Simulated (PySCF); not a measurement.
Positional isomers: quinoline silyl+boryl. All species are isolated molecules in the gas phase. One relaxed conformer stands for each flexible species; it need not be the lowest. Strings in code marks are SMILES.

Level of theory: PBE-D3(BJ)/def2-TZVP // PBE-D3(BJ)/def2-SVP (PySCF). Excitations are Tamm–Dancoff values on a coarser integration grid. The basis has no diffuse functions, so Rydberg states are missing or too high.

```tsv
species	S1 oscillator strength	S1–T1 gap (TDA) (eV)	LUMO (eV)
`[SiH3]c1c(c2ncccc2cc1)B`	0.000	0.12	-3.39
`c1cc2ncccc2c(c1[SiH3])B`	0.000	0.18	-3.52
`c12c(cccc2)c(cc(B)n1)[SiH3]`	0.001	0.40	-3.51
`c1c2ncccc2c(cc1B)[SiH3]`	0.000	0.29	-3.41
`Bc1cc([SiH3])c2ncccc2c1`	0.000	0.37	-3.40
`c1c(cc(B)c2c1cccn2)[SiH3]`	0.000	0.12	-3.27
`Bc1cc([SiH3])cc2ncccc12`	0.000	0.16	-3.39
`Bc1c2ccccc2nc([SiH3])c1`	0.001	0.37	-3.67
`c1(cc2c(cc1[SiH3])nccc2)B`	0.000	0.25	-3.38
`Bc1cc2ncccc2cc1[SiH3]`	0.000	0.33	-3.39
`Bc1ccc([SiH3])c2cccnc12`	0.000	0.11	-3.36
`c1([SiH3])ccc(c2cccnc12)B`	0.000	0.25	-3.46
```
